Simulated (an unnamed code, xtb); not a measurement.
One start, two levels: CH12Si4 (intended: SMILES C[Si]([SiH3])([SiH3])[SiH3]), every atom displaced at random, sigma 0.10 A.

```xyz
17

C      0.7882     0.9114     1.4435
Si     0.0528     0.0851     0.1133
Si    -2.3433     0.1905     0.3606
Si     0.7628    -1.8939     0.4083
Si     0.7315     0.8852    -2.1065
H      0.5625     0.8194     2.3533
H      1.9907     1.0799     1.1509
H      0.4739     2.1164     1.2773
H     -2.8892    -0.5049    -0.5212
H     -2.5186    -0.3407     1.6498
H     -2.5982     1.4332     0.1388
H      0.4390    -2.5713     1.6670
H      2.2206    -2.0774     0.0268
H      0.3202    -2.9240    -0.9296
H      2.0125     0.7620    -2.0401
H      0.0829     2.1402    -2.0286
H     -0.0883    -0.1112    -2.9636
```
Charge 0, spin multiplicity 1.

With GFN2-xTB in xtb the first stationary point (minimum) lies 4.92 eV below the start; the intended bonds are there; point group Cs as converged, very nearly C3v.

Task: What does PBE0/def2-TZVP, restricted (unnamed code) give from the same start?

Result: The same connectivity: the first stationary point (minimum) lies 4.89 eV below the start; the intended bonds are there; point group C3v.
Bond lengths (Å): C1–Si2 1.892, C1–H6 1.092, C1–H7 1.092, C1–H8 1.092, Si2–Si3 2.344, Si2–Si4 2.344, Si2–Si5 2.344, Si3–H9 1.488, Si3–H10 1.490, Si3–H11 1.490, Si4–H12 1.490, Si4–H13 1.490, Si4–H14 1.488, Si5–H15 1.490 (the first ones only); angles (°): Si2–C1–H6 110.7, Si2–C1–H7 110.7, Si2–C1–H8 110.7, H6–C1–H7 108.2, H6–C1–H8 108.2, H7–C1–H8 108.2, C1–Si2–Si3 110.8, C1–Si2–Si4 110.8, C1–Si2–Si5 110.8, Si3–Si2–Si4 108.1, Si3–Si2–Si5 108.1, Si4–Si2–Si5 108.1, Si2–Si3–H9 110.3, Si2–Si3–H10 110.8 (the first ones only).  Bonds are judged by distance (1.2 times the sum of covalent radii, 1.32 for bridging hydrogen, 1.5 where pieces are held stiffly; atoms across a flat four-ring of two O, N, S or halogen bridges, and doubly bridged s-block atoms, are not joined).
